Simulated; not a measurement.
Isolated molecules relaxed with PBE0-D4/def2-TZVP; ΔE leaves out vibrations. CCSD(T)/CBS is the MP2 limit (def2-TZVPP, def2-QZVPP) plus CCSD(T) − MP2 in def2-TZVPP, frozen cores. DFT in def2-TZVPP. B3LYP here is the variant with VWN-RPA as its local correlation; programs differ in this. For Se outer-core shells are correlated without core-valence functions, which leaves a few kJ/mol of doubt a bond. Scalar relativity is left out up to krypton. Each species was taken in one conformer, which may not be the lowest.

`B[Se]CC` + `C=C([SiH3])C[SiH3]` → `BC(=C)C[SiH3]` + `CC[Se][SiH3]`  (redistribution)

| level | ΔE (kJ/mol) | difference from CCSD(T)/CBS |
| --- | --- | --- |
| PBE-D4 | 19.4 | 3.7 |
| r2SCAN-D4 | 16.3 | 0.6 |
| PBE0-D4 | 14.7 | -1.0 |
| B3LYP-D4 | 13.9 | -1.8 |
| ωB97X-V | 13.1 | -2.6 |
| ωB97M-V | 13.2 | -2.5 |
| B2PLYP | 13.5 | -2.2 |
| PBE | 17.4 | 1.7 |
| r2SCAN | 15.7 | 0.0 |
| PBE0 | 12.9 | -2.8 |
| B3LYP | 10.8 | -4.9 |
| HF/def2-TZVPP | -2.6 | -18.3 |
| MP2/def2-TZVPP | 17.4 | 1.7 |
| SCS-MP2/def2-TZVPP | 14.6 | -1.1 |
| CCSD/def2-TZVPP | 16.0 | 0.3 |
| CCSD(T)/def2-TZVPP | 19.0 | 3.3 |
| HF/def2-QZVPP | -3.1 | -18.8 |
| MP2/def2-QZVPP | 15.3 | -0.4 |
| SCS-MP2/def2-QZVPP | 12.6 | -3.1 |
| HF/CBS(def2) | -3.2 | -18.9 |
| MP2/CBS(def2) | 14.2 | -1.5 |
| CCSD/CBS(def2) | 12.7 | -3.0 |
| CCSD(T)/CBS | 15.7 | 0 |

Largest T1 diagnostic among the species: 0.012.

From PBE to PBE0 (25 % exact exchange), in def2-TZVPP and without D4, ΔE moves by −4.5 kJ/mol. In def2-TZVPP, CCSD(T) changes the Hartree–Fock value by +21.6 kJ/mol (the triples alone add +3.0 kJ/mol) and MP2 changes it by +20.0 kJ/mol.

CCSD(T)/CBS has its own doubt, a few kJ/mol and more with outer-core shells, so smaller differences from it don't rank the levels.

Wall-clock times of runs on species here (11 to 15 atoms): PBE-D4/def2-TZVPP single point (4 runs), 2.2 to 4 s each; r2SCAN-D4/def2-TZVPP single point (4 runs), 2.9 to 6.5 s each; wB97X-V/def2-TZVPP single point (4 runs), 4.8 to 11 s each; wB97M-V/def2-TZVPP single point (4 runs), 6.5 to 15 s each; PBE0-D4/def2-TZVP relaxation (4 runs), 25 s to 1.9 min each; PBE0-D4/def2-TZVP vibrational analysis (3 runs), 3.2 to 4.7 min each. They ran on 4 threads of various Arm Neoverse and Intel Xeon processors. The hosts were shared, so the times are rough. The program was a development build.
